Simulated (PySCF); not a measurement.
## Radial density of Lr(67+) (lawrencium, charge +67)

BLYP, [Kr], closed-shell 1S. Calculation: PySCF 2.14, in an uncontracted even-tempered set (17 s from 12 bohr⁻², ratio 2.5; 14 p from 15 bohr⁻², ratio 2.5; 7 d from 27 bohr⁻², ratio 2.5; 4 f from 74 bohr⁻², ratio 2.7; 4 g from 110 bohr⁻², ratio 2.7); scalar relativity by spin-free X2C-1e.

| r (bohr) | 4πr²ρ (e/bohr) |
| --- | --- |
| 0.0155 | 135.5 |
| 0.0261 | 189.0 |
| 0.0439 | 188.5 |
| 0.0739 | 156.2 |
| 0.124 | 162.3 |
| 0.209 | 58.81 |
| 0.352 | 19.30 |
| 0.592 | 0.1565 |

Densities and radii are taken from the X2C orbitals without a picture-change correction, which distorts them close to the nucleus.

Spin-orbit coupling, which splits the p, d and f shells strongly at this Z, is absent.
